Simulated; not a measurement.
Values are calculated unless marked as measured or tabulated.
Species: K2+. Configuration: [He] 2s2 2p5 3s2 3p5 3d1 (not the ground configuration).

Level of theory: Dirac Kohn-Sham, PW91, spin-unpolarised, spherical densities, finite nucleus; open shells are shared between the two j in proportion to 2j + 1; Fermi nuclear charge, rms radius 3.4349 fm (a radial shooting solver on a logarithmic mesh with Libxc functionals).

Energy parts (eV):
part                      energy
total                 -16050.062
kinetic                16163.894
electron-nucleus      -37608.505
Hartree                 6255.394
exchange-correlation    -860.846

Orbitals (lengths in bohr, moments of r in powers of bohr; <r^-3> diverges for s and p1/2):
| orbital | occ. | eigenvalue (eV) | <r^-3> | <r^2> | <r> |
|---|---|---|---|---|---|
| 1s1/2 | 2 | -3597.006 | - | 0.008823 | 0.08100 |
| 2s1/2 | 2 | -405.7459 | - | 0.1711 | 0.3803 |
| 2p1/2 | 1.66667 | -337.8212 | - | 0.1421 | 0.3392 |
| 2p3/2 | 3.33333 | -334.7542 | 161.3 | 0.1439 | 0.3415 |
| 3s1/2 | 2 | -61.6778 | - | 1.598 | 1.178 |
| 3p1/2 | 1.66667 | -44.2827 | - | 1.874 | 1.264 |
| 3p3/2 | 3.33333 | -43.9332 | 18.49 | 1.893 | 1.270 |
| 3d3/2 | 0.4 | -18.3281 | 1.371 | 3.282 | 1.616 |
| 3d5/2 | 0.6 | -18.3002 | 1.361 | 3.292 | 1.618 |

The highest occupied level is 3d5/2 at -18.300 eV. The density falls to 0.001 e/bohr^3 at r = 3.20 bohr. Summed over all electrons, <r^2> = 16.99 bohr^2, which gives a Langevin (diamagnetic) susceptibility term of -13.5 x 10^-6 cm^3/mol.

Run on one thread of a shared host, so times are rough (Arm Neoverse V2): 0.07 s of CPU time, 0.07 s wall, 14 iterations on 2189 mesh points.
